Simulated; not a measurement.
Reactions of CH5NOSeSi, SMILES `N[SiH2]C(=O)[SeH]`.

Program: an electronic-structure code. Geometries: PBE0-D4/def2-TZVP. ΔE: electronic, gas phase. CBS: MP2 limit from def2 TZ/QZ plus the TZ coupled-cluster correction, frozen cores. This one scheme is used for every species. DFT in def2-TZVPP. For Ga, Se outer-core shells are correlated without core-valence functions, which leaves a few kJ/mol of doubt a bond. Scalar relativity is left out up to krypton. One conformer a species, not always the lowest.

```tsv
reaction	HF/CBS(def2) (kJ/mol)	PBE0-D4 (kJ/mol)	CCSD(T)/CBS(def2) (kJ/mol)
`N[SiH2]C(=O)[SeH]` + `C[O][GaH2]` → `C[O][GaH][SeH]` + `N[SiH2]C=O`	-114	-84	-92
`N[SiH2]C(=O)[SeH]` + silanol → `O=C([SeH])O[SiH3]` + `N[SiH3]`	-22	-5	2
`N[SiH2]C(=O)[SeH]` + H₂ → `O=C([SiH3])[SeH]` + NH₃	27	34	37
`N[SiH2]C(=O)[SeH]` + H₂O → `O=C(O)[SeH]` + `N[SiH3]`	-32	-11	1
`N[SiH2]C(=O)[SeH]` + PH₃ → `N[SiH2]P` + `O=C[SeH]`	-15	-17	-10
`N[SiH2]C(=O)[SeH]` + `CC[SiH2]C` → `CC[SiH2][SeH]` + `CC(=O)[SiH2]N`	-61	-38	-42
`N[SiH2]C(=O)[SeH]` + `[NH2][GaH2]` → `[NH2][GaH][SeH]` + `N[SiH2]C=O`	-115	-83	-91
`N[SiH2]C(=O)[SeH]` + NH₃ → `N[SiH2]N` + `O=C[SeH]`	-77	-52	-54
`N[SiH2]C(=O)[SeH]` → `N[SiH]1OC[Se]1`	-180	-180	-185
`N[SiH2]C(=O)[SeH]` + `N[Si](O)(F)F` → `N[SiH2]O[Si](N)(F)F` + `O=C[SeH]`	-148	-117	-122
```

Largest T1 diagnostic: 0.015, for `O=C([SiH3])[SeH]`.

Wall-clock times of runs on species here (2 to 14 atoms): PBE0-D4/def2-TZVPP single point (24 runs), 0.05 to 7 s each on 2 to 4 threads, plus one NVIDIA H100 GPU for one of the runs; PBE0-D4/def2-TZVP vibrational analysis (17 runs), 0.15 s to 2.7 min each on 2 to 4 threads. They ran on various AMD EPYC, Arm Neoverse and Intel Xeon processors (where recorded). Some hosts and some GPUs were shared, and the program was a development build.
